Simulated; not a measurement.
PBE against CCSD(T) for TaH4, multiplicity 2. Each level is taken at its own relaxed geometries (where no basis is named, def2-TZVP with def2 ECPs; no orbitals frozen; DFT functionals carry a dispersion term only where D3 is named).

The structure compared is the lowest at CCSD(T) among those that both levels reach and that pass the checks made (modes over 15 cm⁻¹, clear bonding, no singlet with degenerate open orbitals and, where defined, T1 under 0.022 for singlets or 0.03 for open shells and <S²> within 0.1 of the pure value). Its geometry at PBE:

```xyz
5

Ta     0.0000     0.0000     0.0000
H      0.0441     0.0000     1.7766
H      1.6896     0.0000    -0.5506
H     -0.8669     1.4251    -0.6130
H     -0.8669    -1.4251    -0.6130
```
Charge 0, spin multiplicity 2.

```json
[
 {"quantity": "mean Ta–H bond (Å)", "HF": "1.793", "PBE": "1.777", "MP2": "1.769", "CCSD(T)": "…"},
 {"quantity": "highest mode (cm⁻¹)", "HF": "1945", "PBE": "1858", "MP2": "1971", "CCSD(T)": "…"},
 {"quantity": "harmonic zero-point energy (kcal/mol)", "HF": "14.80", "PBE": "14.41", "MP2": "14.99", "CCSD(T)": "…"}
]
```

Task: Estimate the withheld CCSD(T) values from the levels shown.

Result: 
- mean Ta–H bond (Å), CCSD(T): 1.780
- highest mode (cm⁻¹), CCSD(T): 1925
- harmonic zero-point energy (kcal/mol), CCSD(T): 14.62

PBE − CCSD(T): mean Ta–H bond (Å) -0.002; highest mode (cm⁻¹) -68; harmonic zero-point energy (kcal/mol) -0.21.

From some starts the two end differently, for example:
- square pyramidal with the centre at the apex: PBE gives same bonds, tetrahedral (D2d minimum, after following an imaginary mode); CCSD(T) gives same bonds, square pyramidal with the centre at the apex (C4v minimum, +18.5 kcal/mol above the structure compared). CCSD(T) reaches a distorted tetrahedron from another start, and that is the structure compared. Its Jahn–Teller distortion is of the opposite sense: the D2d tetrahedron is slightly elongated along its axis at PBE, but flattened at HF, MP2 and CCSD(T), so the differences from PBE include this change of shape.

The ab initio and DFT runs are unrestricted. Only some starts were tried; other isomers or loose complexes may lie lower. Modes are matched by rank, not by symmetry. 

CCSD(T) is a level with limits of its own, so these are differences from it and not errors. Differences are taken before rounding.
Like structures have the same bonds, angles within 12° and torsions within 30°; open shells and d-metal species must also agree within 0.045 Å and 12 % in the top mode, and such a diatomic may not be both longer by over 0.015 Å and stiffer by over 3 % at one level, to screen out the grossest mismatches of electronic state.
Spin–orbit coupling is left out, which matters for heavy atoms. The multiplicity was held at 2; other spin states were not compared, and one may lie lower.
CCSD(T): Frozen orbitals beyond the core potentials: 0.
Bonds are judged by distance (1.2 times the sum of covalent radii, 1.32 for bridging hydrogen, 1.5 where pieces are held stiffly; atoms across a flat four-ring of two O, N, S or halogen bridges, and doubly bridged s-block atoms, are not joined).
